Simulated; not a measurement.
C$_{2}$H$_{8}$GaN, charge -1, doublet, at a GFN2-xTB geometry (such geometries of metal compounds can be far from the true shape) (a state made from the parent by changing its charge; the spin is typed, not shown lowest) (a gas-phase anion, which may not be bound at this level). Base run: the program with BLYP/6-31G.

Geometry (Å):
```xyz
12

Ga    -0.1666     0.1841     0.3508
C     -1.2815    -1.4090    -0.4734
H     -0.7413    -1.7971    -1.3452
H     -2.2794    -1.1135    -0.8216
H     -1.4269    -2.2539     0.2118
C      0.2460     1.4806    -1.2644
H      0.6799     0.8916    -2.0812
H      0.9665     2.2739    -1.0276
H     -0.6452     1.9780    -1.6679
N      1.5531    -0.6561     0.6023
H      2.3447    -0.0629     0.8433
H      1.6065    -1.4594     1.2256
```
Charge -1, spin multiplicity 2.
Orbitals are unrestricted.
All else is at the program's defaults.
Base energy -2060.24021 Eh.

Variants of this job, named by their change:

| change | ΔE vs base (eV) | <S^2> |
|---|---|---|
| base | 0.00 | 0.751 |
| charge = -1; multiplicity = 4; reference = restricted open-shell | 4.94 | 3.750 |
| charge = -1; multiplicity = 6; reference = restricted open-shell | ___ | 8.750 |
| reference = restricted open-shell | 0.00 | 0.750 |
| charge = -1; multiplicity = 6 | 10.68 | 8.755 |
| charge = -1; multiplicity = 4 | 4.92 | 3.752 |
| charge = 0; multiplicity = 3 | 2.58 | 2.003 |
| charge = 1; multiplicity = 2 | ___ | ___ |
| charge = 0; multiplicity = 1 | 0.04 | 0.000 |
| charge = -2; multiplicity = 1 | ___ | 0.000 |

### Question
Some entries are withheld; supply them.

### Answer

- charge = -1; multiplicity = 6; reference = restricted open-shell, ΔE vs base (eV): 10.72
- charge = 1; multiplicity = 2, ΔE vs base (eV): 8.41
- charge = 1; multiplicity = 2, <S^2>: 0.763
- charge = -2; multiplicity = 1, ΔE vs base (eV): 5.82

All states are at the same geometry, so the differences are vertical. Another spin state of an ion may lie lower. Anions depend strongly on diffuse functions, and one that lies above the neutral species isn't bound at this level. A row whose <S^2> is well above S(S+1) is a mixture of spin states.
